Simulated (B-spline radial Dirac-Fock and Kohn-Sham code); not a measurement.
System: the Am atom in the configuration [Rn] 5f7 7s2. Model: a relativistic central-field model (Hartree-Slater potential of the initial state, Latter tail, multipole expansion of the photon field, Dirac-Fock thresholds). Program: an atomic code on a B-spline grid.

**Question.** Which of the sources Mg Kα (1253.6 eV), Al Kα (taken as 1486.9 eV), Ag Lα (2984.4 eV), Cr Kα (5414.7 eV), Cu Kα (8047.8 eV), Ga Kα (9251.7 eV), Mo Kα (17479.3 eV), Ag Kα (22162.9 eV) can ionise the 3p3/2 level, and how does the cross section change among them?

**Answer.** The computed threshold is 4712.0 eV, above Mg Kα, Al Kα, Ag Lα; the others can ionise it. Cross sections: Cr Kα 52.8 kb, Cu Kα 24.9 kb, Ga Kα 18.7 kb, Mo Kα 4.39 kb, Ag Kα 2.43 kb. From the first to the last it falls by a factor of 22.
